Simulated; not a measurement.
All-electron atom: Dy+ in [Kr] 4d10 4f10 5p6 6s1 5d2 (not the ground configuration).

Calculated with a radial shooting solver on a logarithmic mesh with Libxc functionals: Dirac Kohn-Sham, PBE, spin-unpolarised, spherical densities, finite nucleus; open shells are shared between the two j in proportion to 2j + 1; Fermi nuclear charge, rms radius 5.2218 fm.

Energy parts (eV):
total: -330978.01
kinetic: 362963.89
electron-nucleus: -815209.52
Hartree: 128448.39
exchange-correlation: -7180.77

Orbitals (lengths in bohr, moments of r in powers of bohr; r(90%) holds 90 % of the orbital's charge):
\begin{tabular}{lrrrrrr}
orbital & occ. & eigenvalue (eV) & r(90%) & <r^4> & <1/r> & small-component weight \\ \hline
1s1/2 & 2 & -53606.22 & 0.0382 & 9.919e-07 & 74.55 & 6.07e-02 \\
2s1/2 & 2 & -8934.029 & 0.139 & 0.0001553 & 17.86 & 1.35e-02 \\
2p1/2 & 2 & -8498.334 & 0.123 & 0.00009554 & 17.84 & 1.35e-02 \\
2p3/2 & 4 & -7698.050 & 0.132 & 0.0001279 & 15.62 & 1.25e-02 \\
3s1/2 & 2 & -1999.075 & 0.344 & 0.005958 & 6.525 & 4.31e-03 \\
3p1/2 & 2 & -1808.827 & 0.336 & 0.005380 & 6.441 & 4.25e-03 \\
3p3/2 & 4 & -1642.612 & 0.355 & 0.006687 & 5.877 & 3.96e-03 \\
3d3/2 & 4 & -1315.392 & 0.327 & 0.004768 & 5.758 & 3.84e-03 \\
3d5/2 & 6 & -1279.090 & 0.332 & 0.005099 & 5.619 & 3.75e-03 \\
4s1/2 & 2 & -406.6808 & 0.762 & 0.1468 & 2.725 & 1.37e-03 \\
4p1/2 & 2 & -331.6195 & 0.787 & 0.1661 & 2.617 & 1.29e-03 \\
4p3/2 & 4 & -294.5591 & 0.831 & 0.2067 & 2.423 & 1.19e-03 \\
4d3/2 & 4 & -170.8958 & 0.908 & 0.2923 & 2.203 & 1.01e-03 \\
4d5/2 & 6 & -164.1865 & 0.924 & 0.3139 & 2.155 & 9.84e-04 \\
5s1/2 & 0 & -61.5612 & 1.84 & 5.025 & 1.043 & 2.92e-04 \\
5p1/2 & 2 & -40.7743 & 2.09 & 8.275 & 0.9234 & 2.34e-04 \\
5p3/2 & 4 & -35.6953 & 2.23 & 10.77 & 0.8565 & 2.07e-04 \\
4f5/2 & 4.28571 & -17.2647 & 1.41 & 2.233 & 1.603 & 5.89e-04 \\
4f7/2 & 5.71429 & -16.3540 & 1.44 & 2.434 & 1.581 & 5.76e-04 \\
6s1/2 & 1 & -10.0678 & 5.02 & 271.7 & 0.3662 & 4.26e-05 \\
5d3/2 & 0.8 & -9.8503 & 3.66 & 78.20 & 0.5571 & 8.92e-05 \\
5d5/2 & 1.2 & -9.4561 & 3.76 & 86.93 & 0.5420 & 8.47e-05 \\
6p1/2 & 0 & -6.4109 & 6.26 & 650.9 & 0.2934 & 2.76e-05 \\
6p3/2 & 0 & -5.9289 & 6.61 & 808.6 & 0.2763 & 2.49e-05 \\
\end{tabular}

The highest occupied level is 5d5/2 at -9.456 eV. The configuration is held as typed, so some empty levels lie below it. Summed over all electrons, <r^2> = 59.27 bohr^2, which gives a Langevin (diamagnetic) susceptibility term of -46.9 x 10^-6 cm^3/mol. The electron density at the nucleus is 7.396e+05 e/bohr^3.

The run behind this took 0.2 s of wall time on one thread (processor not recorded).
